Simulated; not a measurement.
## Match the barriers

Saddle point of C2H10AlAs, singlet (C₂H₇Al ([CH3][CH2][AlH2]) + AsH₃ → AlAsH₄ ([AlH2][AsH2]) + C₂H₆ (CC); bonds formed: Al1–As7, C2–H6; bonds broken: Al1–C2, H6–As7), PBE0-D4/def2-TZVP structure:

Al1  (-0.974, 1.031, -0.193)
C2  (0.789, 0.337, 0.739)
C3  (0.805, -1.056, 1.346)
H4  (-0.812, 2.511, -0.716)
H5  (-2.206, 0.401, 0.570)
H6  (0.246, -0.071, -0.636)
As7  (-0.406, -0.668, -2.276)
H8  (1.750, 0.609, 0.292)
H9  (0.618, 1.092, 1.524)
H10  (0.938, -1.822, 0.575)
H11  (-0.136, -1.274, 1.857)
H12  (1.615, -1.181, 2.069)
H13  (-1.919, -0.565, -2.136)
H14  (-0.309, 0.657, -3.016)
(Å)

Computed with an electronic-structure code (basis: def2-TZVPP, with def2-QZVPP for the basis limit); correlated methods freeze the cores. Filled d shells of the heavier atoms are correlated. The def2 sets are not built for correlating such inner shells, so the correlated values are less sure here. Extrapolation: Hartree–Fock as exp(−7.88 √X), correlation as X^−2.97. Four methods, as single points on the PBE0-D4 structures, gave these electronic barriers from the start structure: 41.7, 67.0, 105.0, 150.2 kJ/mol.

Q: The methods were, in alphabetical order, BHLYP-D4, HF, r2SCAN-D4, SPW92. Which gave which? (Judge from chemistry; the calculation decides.)

A: Computed: SPW92 41.7; r2SCAN-D4 67.0; BHLYP-D4 105.0; HF 150.2 kJ/mol. For comparison, CCSD(T) at an estimated basis limit (MP2 extrapolated from triple and quadruple zeta, plus CCSD(T) − MP2 in triple zeta) gives 90.3 kJ/mol.

No T1 diagnostic of these runs exceeds 0.011.

Labels in which every atom is bracketed show which atoms are joined, not bond orders.

For scale, one of the runs: CCSD(T)/def2-TZVPP, 292 basis functions, launched by `dft run in.yaml --threads 8 --pin off --events-out ev --progress --plain --max-ram 19148MiB`. Time: 3.3 min of wall clock on 8 CPU threads of an Arm Neoverse V1; the host was shared. Peak host memory: 9.1 GiB.
